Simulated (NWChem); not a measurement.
```csv
,SMILES,formula,geometry optimised at
A,F[C]Cl,"CClF, singlet",B3LYP/6-31G* (spherical d)
B,[O]=[Ca],CaO,PBE0/def2-SVP
C,[BeH2],BeH2,PBE0/def2-SVP
D,[O]=[Mg],MgO,PBE0/def2-SVP
```

Q: Rank by static isotropic polarisability, lowest first, as NWChem gives it at PBE0/def2-SVPD.

A: C (20.6 bohr³), A (30.0 bohr³), B (45.6 bohr³), D (55.1 bohr³)
